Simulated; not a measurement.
Species: Ar+. Configuration: [Ne] 3s2 3p5.

Calculated with a radial shooting solver on a logarithmic mesh with Libxc functionals: non-relativistic Kohn-Sham, TPSS, spin-unpolarised, spherical densities, point nucleus; meta-GGA in the generalised Kohn-Sham scheme.

Energy parts (hartree):
part                       energy
total                  -526.97351
kinetic                 526.38634
electron-nucleus      -1245.98434
Hartree                 223.13102
exchange-correlation    -30.50653

Orbitals (lengths in bohr, moments of r in powers of bohr):
orbital  occ.  eigenvalue (hartree)      <r>
1s          2             -115.0356  0.08612
2s          2             -11.41461   0.4154
2p          6              -8.98210   0.3772
3s          2              -1.35737    1.375
3p          5              -0.81863    1.552

The highest occupied level is 3p at -22.276 eV. Summed over all electrons, <r^2> = 20.09 bohr^2, which gives a Langevin (diamagnetic) susceptibility term of -15.9 x 10^-6 cm^3/mol. The density falls to 0.001 e/bohr^3 at r = 3.43 bohr. Virial ratio -V/T = 2.00112.

Time and hardware: the calculation behind this took 0.04 s on one thread (processor not recorded).
